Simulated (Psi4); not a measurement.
Here is a job for Psi4.
```
memory 2 GB

molecule {
0 2
C    -0.00495017   -0.00528924    0.30398563
Cl    0.00243951    2.51658646   -0.16192675
Cl    1.45179868   -0.83693332   -0.02670425
Cl   -1.45002785   -0.83716112   -0.07396218
}

set {
  basis sto-3g
  reference uhf
  stability_analysis check
  scf_type pk
}

energy('scf')
print_variables()
```

Q: What does this run give for the nuclear repulsion energy, <S^2>?

A: 
The nuclear repulsion energy is 220.5477 Eh and the <S^2> comes out as 0.775.

The stability check finds a negative eigenvalue (-0.177), so the SCF converged on an unstable solution and a lower UHF state exists. The <S^2> belongs to the unstable one, while the nuclear repulsion depends on the geometry alone.
